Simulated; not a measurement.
Reactions of CH₅B₂F, SMILES `CBBF`.

Program: an electronic-structure code. Geometries: PBE0-D4/def2-TZVP. ΔE: electronic, gas phase. CCSD(T)/CBS adds triple-zeta CCSD(T) − MP2 to the extrapolated MP2 energy (def2 sets, frozen cores). This one scheme is used for every species. Functionals use def2-TZVPP. Elements past krypton have def2 core potentials. For Br, In, Sn outer-core shells are correlated without core-valence functions, which leaves a few kJ/mol of doubt a bond. Scalar relativity is left out up to krypton. Each species was taken in one conformer, which may not be the lowest.

| reaction | CCSD/CBS(def2) (kJ/mol) | HF/CBS(def2) (kJ/mol) | PBE0-D4 (kJ/mol) | B2PLYP (kJ/mol) |
| --- | --- | --- | --- | --- |
| `CBBF` + CH₃OH → `COBF` + `BC` | -179 | -191 | -173 | -184 |
| `CBBF` + SiH₄ → `FBB[SiH3]` + CH₄ | 9 | 16 | 3 | 10 |
| `CBBF` + `O[SiH2][SiH3]` → `FBO[SiH2][SiH3]` + `BC` | -180 | -194 | -172 | -182 |
| `CBBF` + `O=CO` → `CBOC=O` + `BF` | -139 | -150 | -126 | -140 |
| `CBBF` + NH₃ → `NBBF` + CH₄ | -137 | -135 | -138 | -144 |
| `CBBF` + HCl → `FBBCl` + CH₄ | -94 | -97 | -94 | -98 |
| `CBBF` + `[NH2][InH2]` → `CB[BH][InH][NH2]` + H–F | 107 | 151 | 103 | 119 |
| `CBBF` + `[NH2][Sn][Br]` → `CBBN` + `[F][Sn][Br]` | -56 | -50 | -61 | -58 |
| `CBBF` + H₂O → `CBBO` + H–F | 7 | 18 | 3 | 7 |
| `CBBF` + `C[SiH2]C` → `CBC[SiH2]C` + `BF` | -47 | -41 | -44 | -45 |

(1) Give the CCSD(T)/CBS values in the same order. (Estimate.)

Largest T1 diagnostic: 0.016, for `O=CO`.

## Answers

(1) Computed: -179, 8, -179, -139, -140, -96, 102, -57, 5, -49 kJ/mol.

Wall-clock times of runs on species here (2 to 16 atoms): PBE0-D4/def2-TZVPP single point (26 runs), 0.15 to 3.8 s each; PBE0-D4/def2-TZVP vibrational analysis (24 runs), 0.8 s to 2.1 min each. They ran on 2 to 4 threads of various AMD EPYC, Arm Neoverse and Intel Xeon processors (where recorded). Some hosts were shared, and the program was a development build.
